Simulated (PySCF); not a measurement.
**A survey of ³³S NMR shifts**

Level of theory: structure optimised with GFN2-xTB, NMR shieldings at PBE0/pcSseg-1/GIAO, in PySCF (non-relativistic, in vacuum, a single conformation, one averaged value for each set of equivalent atoms).

Shieldings were converted by a linear fit to measured shifts: ³³S: δ = 158.28 − 0.937σ (rms 33.3 ppm, 20 shifts vs sulfate, solution or neat liquid). A few per cent of atoms miss by over 2 rms, more outside the fitted compound classes.

(1) Give the ³³S shifts of `CS[Si@@H](Cl)C1CCC1`, `C=C[Si@H](C#N)S[SiH3]`, `N#C[C@@]1([SiH3])C[Si@H]1S`, `C/C(=C\F)[SiH]1SCCCS1`, `N#C[Si@H]1C[SiH2]SC1`.

(2) Order these by ³³S shift, lowest first.
A. [SiH3][SiH2]c1cncs1
B. N#C[C@@H]1[SiH2]CS[SiH2]1
C. N#C[C@H]1C[SiH2]S[SiH2]1
D. C/C(F)=C(\C)[SiH]1SCCS1
E. CC(=S)C[C@@](C)([SiH3])Cl

## Answers

(1) 
| compound | environment | δ (ppm) |
| --- | --- | --- |
| CS[Si@@H](Cl)C1CCC1 | sulfur bonded to C, Si | -463 |
| C=C[Si@H](C#N)S[SiH3] | sulfur bonded to 2 Si | -598 |
| N#C[C@@]1([SiH3])C[Si@H]1S | sulfur bonded to Si, H | -584 |
| C/C(=C\F)[SiH]1SCCCS1 | sulfur bonded to C, Si, in a 6-membered ring (×2) | -417 |
| N#C[Si@H]1C[SiH2]SC1 | sulfur bonded to C, Si, in a 5-membered ring | -476 |

(2) C (-615 ppm, sulfur bonded to 2 Si, in a 5-membered ring), B (-483 ppm, sulfur bonded to C, Si, in a 5-membered ring), D (-434 ppm, sulfur bonded to C, Si, in a 5-membered ring), A (-21 ppm, aromatic ring sulfur), E (576 ppm, thione sulfur).

Run times: 10 timed runs behind this (PBE0/pcSseg-1 NMR shielding; inputs of 14 to 21 atoms) needed 30 s to 2.3 min of wall time each (median 61 s), on one thread of Arm Neoverse N1 or Arm Neoverse V2. The hosts were shared with other jobs.
